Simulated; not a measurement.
The mean radii <r> (bohr) of the occupied orbitals of an atom or ion are listed with their occupations. All-electron calculation, Dirac Kohn-Sham, LDA (Slater exchange, Perdew-Wang correlation), spin-unpolarised, spherical densities, point nucleus. Program: a radial shooting solver on a logarithmic mesh with Libxc functionals.

| orbital | occ. | <r> |
|---|---|---|
| 1s1/2 | 2 | 0.01554 |
| 2s1/2 | 2 | 0.06468 |
| 2p1/2 | 2 | 0.05293 |
| 2p3/2 | 4 | 0.06210 |
| 3s1/2 | 2 | 0.1682 |
| 3p1/2 | 2 | 0.1588 |
| 3p3/2 | 4 | 0.1755 |
| 3d3/2 | 4 | 0.1521 |
| 3d5/2 | 6 | 0.1572 |
| 4s1/2 | 2 | 0.3701 |
| 4p1/2 | 2 | 0.3705 |
| 4p3/2 | 4 | 0.4055 |
| 4d3/2 | 4 | 0.4080 |
| 4d5/2 | 6 | 0.4191 |
| 4f5/2 | 6 | 0.4256 |
| 5s1/2 | 2 | 0.8051 |
| 4f7/2 | 8 | 0.4316 |
| 5p1/2 | 2 | 0.8518 |
| 5p3/2 | 4 | 0.9361 |
| 5d3/2 | 3.2 | 1.115 |
| 5d5/2 | 4.8 | 1.151 |
| 6s1/2 | 2 | 1.938 |
| 6p1/2 | 2 | 2.316 |
| 6p3/2 | 4 | 2.663 |

Name the element and its charge. Open shells, if any, are shared by 2j + 1.

Answer. Z = 84, polonium, charge 0: Po in [Xe] 4f14 5d8 6s2 6p6. The 1s radius gives Z: for a bare nucleus <r> = (2 gamma + 1)/(2Z) with gamma = sqrt(1 - (Z/c)^2), 0.01536 bohr for Z = 84, and screening makes it slightly larger (0.01554 here). The occupations add up to 84, and the charge is Z minus that.

Timing: the run behind this needed 0.18 s of wall time on one thread (processor not recorded).
